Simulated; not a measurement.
Ionisation ladder of protactinium, from Pa XLV to Pa LXVI. Each ion is in the ground configuration listed by NIST, and IE = E(next ion) - E(this ion). All-electron calculation, Dirac Kohn-Sham, exchange-only PBE, spin-unpolarised, spherical densities, finite nucleus; open shells fill j = l - 1/2 first; Fermi nuclear charge, rms radius 5.6995 fm. Program: a radial shooting solver on a logarithmic mesh with Libxc functionals.

species        configuration  E (hartree)  IE, Delta-SCF (eV)  <r> HOMO (bohr)  IE, NIST (eV)       kind  error (eV)
Pa XLV         [Kr] 4d10 4f1  -26065.1116              2126.6            0.301           2130     theory        -3.4
Pa XLVI            [Kr] 4d10  -25986.9596              2482.4            0.327           2483     theory        -0.6
Pa XLVII            [Kr] 4d9  -25895.7344              2552.5            0.325           2550     theory        +2.5
Pa XLVIII           [Kr] 4d8  -25801.9309              2623.3            0.323           2620     theory        +3.3
Pa XLIX             [Kr] 4d7  -25705.5279              2694.6            0.321           2696     theory        -1.4
Pa L                [Kr] 4d6  -25606.5045              2766.4            0.319           2766     theory        +0.4
Pa LI               [Kr] 4d5  -25504.8402              2838.8            0.317           2837     theory        +1.8
Pa LII              [Kr] 4d4  -25400.5147              2969.5            0.308           2968     theory        +1.5
Pa LIII             [Kr] 4d3  -25291.3862              3044.6            0.307           3040     theory        +4.6
Pa LIV              [Kr] 4d2  -25179.4980              3120.3            0.305           3119     theory        +1.3
Pa LV               [Kr] 4d1  -25064.8305              3196.4            0.303           3193     theory        +3.4
Pa LVI                  [Kr]  -24947.3645              3491.7            0.315           3488     theory        +3.7
Pa LVII    [Ar] 3d10 4s2 4p5  -24819.0455              3565.1            0.314           3558     theory        +7.1
Pa LVIII   [Ar] 3d10 4s2 4p4  -24688.0306              3638.7            0.313           3637     theory        +1.7
Pa LIX     [Ar] 3d10 4s2 4p3  -24554.3122              3712.4            0.311           3709     theory        +3.4
Pa LX      [Ar] 3d10 4s2 4p2  -24417.8842              4091.2            0.286           4077     theory       +14.2
Pa LXI     [Ar] 3d10 4s2 4p1  -24267.5358              4171.7            0.285           4161     theory       +10.7
Pa LXII        [Ar] 3d10 4s2  -24114.2287              4391.4            0.290           4370     theory       +21.4
Pa LXIII       [Ar] 3d10 4s1  -23952.8458              4471.1            0.288           4454  semi-emp.       +17.1
Pa LXIV            [Ar] 3d10  -23788.5350              7181.8            0.137           7181     theory        +0.8
Pa LXV              [Ar] 3d9  -23524.6073              7350.5            0.137           7341     theory        +9.5
Pa LXVI             [Ar] 3d8  -23254.4817              7520.6            0.136           7510     theory       +10.6

Reference values: NIST Atomic Spectra Database (exp. = measured, semi-emp. = semi-empirical, theory = theoretical value adopted there). The ionisation energy per charge of the ion left behind rises most, in proportion, at Pa LXIV ([Ar] 3d10), from 70.970 to 112.22 eV. Spin polarisation and multiplet splitting are left out, so open shells lie too high by an amount that depends on their filling.

Beside tabulated values, note that spin-unpolarised runs miss the spin-polarisation part of the exchange energy of open shells.

Timing: 23 timed runs behind this took 0.07 to 0.12 s of wall time each (median 0.1 s), on one thread (processor not recorded).
